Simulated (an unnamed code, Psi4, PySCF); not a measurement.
C7H8, charge +1, doublet, at a GFN2-xTB geometry (a state made from the parent by changing its charge; the spin is typed, not shown lowest). Base run: PySCF with HF/6-31G**.

PySCF was given this input:
```python
from pyscf import gto, scf

mol = gto.Mole()
mol.atom = '''
    C     1.17486600   -0.47772752    0.64346424
    C     0.78808183    0.81384632    0.85974479
    C    -0.27270495    1.14091680   -0.16480281
    C    -1.32582170    0.24940099    0.45008430
    C    -0.93903754   -1.04217285    0.23380375
    C     0.36763190   -0.99733600   -0.52286403
    C     0.18725884    0.28323646   -1.35653456
    H     1.88225086   -1.06032231    1.20773834
    H     1.12040016    1.48369710    1.63374723
    H    -0.52038085    2.18306297   -0.32266910
    H    -2.18604264    0.60082512    0.99298053
    H    -1.42419194   -1.94319429    0.56697164
    H     0.70397232   -1.90537355   -1.00729843
    H    -0.57381316    0.18453533   -2.12817486
    H     1.11615896    0.63578433   -1.80066947
'''
mol.basis = '6-31g**'
mol.charge = 1
mol.spin = 1
mol.verbose = 4
mol.build()

mf = scf.UHF(mol)
mf.kernel()
```

The same geometry, method and basis name were run in the unnamed code and Psi4 and PySCF, at each program's defaults and at the settings that a row names. The base is PySCF at its defaults. Differences at the defaults can come from grids, fitting, cores and function types together.

```
code and settings                                                           ΔE vs base (mEh)  basis functions      E (Eh)  SCF cycles
--------------------------------------------------------------------------  ----------------  ---------------  ----------  ----------
PySCF, defaults (exact integrals, spherical functions)                                 0.000              138  -269.40809          12
Psi4, defaults (density fitting with its default set, Cartesian functions)            -0.028              145  -269.40812           9
unnamed code, defaults (factorised integrals, Cartesian functions)                          -0.287              145  -269.40838           -
PySCF, density fitting with def2-universal-jkfit                                       0.105              138  -269.40799          12
Psi4, exact integrals, spherical functions                                             0.000              138  -269.40809          14
unnamed code, high accuracy, Cartesian functions as the basis file defines them             -0.294              145  -269.40838           -
```

Open shells are given as the SCF converged; they aren't shown to be the lowest states, and a large step between rows can be another state.
